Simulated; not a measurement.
Relaxation of [BHF]+ (start shape: linear). Method: Hartree-Fock/def2-TZVP, restricted.

Input:
```yaml
crystal:
  periodic: [false, false, false]
  atoms:
    - { symbol: B, position_ang: [0.0, 0.0, 0.0886] }
    - { symbol: H, position_ang: [0.0, 0.0, 1.2637] }
    - { symbol: F, position_ang: [0.0, 0.0, -1.3523] }
basis:
  gaussian: { orbitals: def2-TZVP }
hamiltonian:
  xc: hf
total_charge: 1
magnetization:
  spin_polarized: false
relax:
  f_tol: 0.004
  max_steps: 150
  escape_saddle: false
```

Output:

```
[...]
integrals: 0.01 GiB planned
466 factors; their error is unknown
mean field: 0.08 GiB planned
mean field evaluation 1: about -3376.9625 eV, gradient 7.1e1 eV
mean field evaluation 2: about -3378.8027 eV, gradient 6.7e1 eV
mean field evaluation 4: about -3385.2575 eV, gradient 9.2e-1 eV
mean field evaluation 8: about -3385.2637 eV, gradient 2.0e-2 eV
mean field evaluation 16: about -3385.3188 eV, gradient 1.5e-5 eV
mean field -3385.31878663 eV, -124.4081707573 hartree, gradient 1.5e-5 eV, S^2 0.000000; 0 other end points of the search recorded, 0 dependent functions left out
the calculation of the forces begins
reference -3385.31878663 eV, -124.4081707573 hartree; 7, 7 occupied and 61, 61 virtual orbitals, 466 factors
relax step   1: F+E_penalty+E_count = -3385.31878663 eV  Δ(F+E_penalty+E_count) = +0.000e0 eV  max|allowed force component| = 9.639e0 eV/Å  Δτ_max = 0.0000 Å  (32 SCF iters, accepted)
these checks for a lower state are left out or cut short: starts, cluster_reference, orbital_swaps, neighbouring_geometries, increment
integrals: 0.01 GiB planned
466 factors; their error is unknown
mean field: 0.08 GiB planned
mean field -3386.64823914 eV, -124.4570272359 hartree, gradient 2.5e-5 eV, S^2 0.000000; 0 other end points of the search recorded, 0 dependent functions left out
the calculation of the forces begins
reference -3386.64823914 eV, -124.4570272359 hartree; 7, 7 occupied and 61, 61 virtual orbitals, 466 factors
relax step   2: F+E_penalty+E_count = -3386.64823914 eV  Δ(F+E_penalty+E_count) = -1.329e0 eV  max|allowed force component| = 4.398e0 eV/Å  Δτ_max = 0.1171 Å  (32 SCF iters, accepted)
these checks for a lower state are left out or cut short: starts, cluster_reference, orbital_swaps, neighbouring_geometries, increment
integrals: 0.01 GiB planned
466 factors; their error is unknown
mean field: 0.08 GiB planned
mean field evaluation 32: about -3386.6787 eV, gradient 8.2e-6 eV
mean field -3386.67872640 eV, -124.4581476220 hartree, gradient 8.2e-6 eV, S^2 0.000000; 0 other end points of the search recorded, 0 dependent functions left out
the calculation of the forces begins
reference -3386.67872640 eV, -124.4581476220 hartree; 7, 7 occupied and 61, 61 virtual orbitals, 466 factors
relax step   3: F+E_penalty+E_count = -3386.67872640 eV  Δ(F+E_penalty+E_count) = -3.049e-2 eV  max|allowed force component| = 5.084e0 eV/Å  Δτ_max = 0.0796 Å  (33 SCF iters, accepted)
these checks for a lower state are left out or cut short: starts, cluster_reference, orbital_swaps, neighbouring_geometries, increment
integrals: 0.01 GiB planned
466 factors; their error is unknown
mean field: 0.08 GiB planned
mean field -3386.80197789 eV, -124.4626770308 hartree, gradient 2.0e-5 eV, S^2 0.000000; 0 other end points of the search recorded, 0 dependent functions left out
the calculation of the forces begins
reference -3386.80197789 eV, -124.4626770308 hartree; 7, 7 occupied and 61, 61 virtual orbitals, 466 factors
relax step   4: F+E_penalty+E_count = -3386.80197789 eV  Δ(F+E_penalty+E_count) = -1.233e-1 eV  max|allowed force component| = 3.942e-1 eV/Å  Δτ_max = 0.0372 Å  (27 SCF iters, accepted)
these checks for a lower state are left out or cut short: starts, cluster_reference, orbital_swaps, neighbouring_geometries, increment
integrals: 0.01 GiB planned
466 factors; their error is unknown
mean field: 0.08 GiB planned
mean field -3386.80280076 eV, -124.4627072704 hartree, gradient 2.7e-5 eV, S^2 0.000000; 0 other end points of the search recorded, 0 dependent functions left out
the calculation of the forces begins
reference -3386.80280076 eV, -124.4627072704 hartree; 7, 7 occupied and 61, 61 virtual orbitals, 466 factors
relax step   5: F+E_penalty+E_count = -3386.80280076 eV  Δ(F+E_penalty+E_count) = -8.229e-4 eV  max|allowed force component| = 4.438e-2 eV/Å  Δτ_max = 0.0024 Å  (27 SCF iters, accepted)
these checks for a lower state are left out or cut short: starts, cluster_reference, orbital_swaps, neighbouring_geometries, increment
integrals: 0.01 GiB planned
466 factors; their error is unknown
mean field: 0.08 GiB planned
mean field -3386.80281058 eV, -124.4627076316 hartree, gradient 2.6e-5 eV, S^2 0.000000; 0 other end points of the search recorded, 0 dependent functions left out
the calculation of the forces begins
reference -3386.80281058 eV, -124.4627076316 hartree; 7, 7 occupied and 61, 61 virtual orbitals, 466 factors
relax step   6: F+E_penalty+E_count = -3386.80281058 eV  Δ(F+E_penalty+E_count) = -9.829e-6 eV  max|allowed force component| = 4.529e-4 eV/Å  Δτ_max = 0.0003 Å  (27 SCF iters, accepted)
integrals: 0.01 GiB planned
466 factors; their error is unknown
mean field: 0.08 GiB planned
mean field evaluation 64: about -3386.7480 eV, gradient 8.0e-2 eV
mean field -3386.80281058 eV, -124.4627076316 hartree, gradient 2.6e-5 eV, S^2 0.000000; 1 other end points of the search recorded, 0 dependent functions left out
the calculation of the forces begins
reference -3386.80281058 eV, -124.4627076316 hartree; 7, 7 occupied and 61, 61 virtual orbitals, 466 factors
Total energy: -3386.80281058 eV, -124.4627076316 hartree
Atom 0 at    -0.000000     0.000000     0.010386 Å, force    -0.000000     0.000000     0.000139 eV/Å
Atom 1 at     0.000000    -0.000000     1.179749 Å, force    -0.000000    -0.000000     0.000314 eV/Å
Atom 2 at     0.000000    -0.000000    -1.190135 Å, force     0.000000    -0.000000    -0.000453 eV/Å
Dipole moment:    -0.000000    -0.000000     0.795791 e Å
```

Vibrations at the relaxed geometry, end of the output:

```
the calculation of the forces begins
reference -3386.80255006 eV, -124.4626980574 hartree; 7, 7 occupied and 61, 61 virtual orbitals, 466 factors
these checks for a lower state are left out or cut short: stability, starts, cluster_reference, orbital_swaps, neighbouring_geometries, increment
integrals: 0.01 GiB planned
466 factors; their error is unknown
mean field: 0.08 GiB planned
mean field -3386.80255509 eV, -124.4626982425 hartree, gradient 2.5e-6 eV, S^2 0.000000; 0 other end points of the search recorded, 0 dependent functions left out
the calculation of the forces begins
reference -3386.80255509 eV, -124.4626982425 hartree; 7, 7 occupied and 61, 61 virtual orbitals, 466 factors
Total energy: -3386.80281058 eV, -124.4627076316 hartree
Atom 0 at     0.000000     0.000000     0.010386 Å, force    -0.000000     0.000000     0.000141 eV/Å
Atom 1 at     0.000000     0.000000     1.179749 Å, force     0.000000    -0.000000     0.000314 eV/Å
Atom 2 at     0.000000     0.000000    -1.190135 Å, force     0.000000    -0.000000    -0.000455 eV/Å
Dipole moment:     0.000000    -0.000000     0.795791 e Å
Vibrations: 793.19 793.19 1724.53 2957.78 cm⁻¹, zero-point energy 0.388609 eV
```

Outcome: the intended bonds are there, in a shape that is linear; minimum. Bonds are judged by distance (1.2 times the sum of covalent radii, 1.32 for bridging hydrogen, 1.5 where pieces are held stiffly; atoms across a flat four-ring of two O, N, S or halogen bridges, and doubly bridged s-block atoms, are not joined).
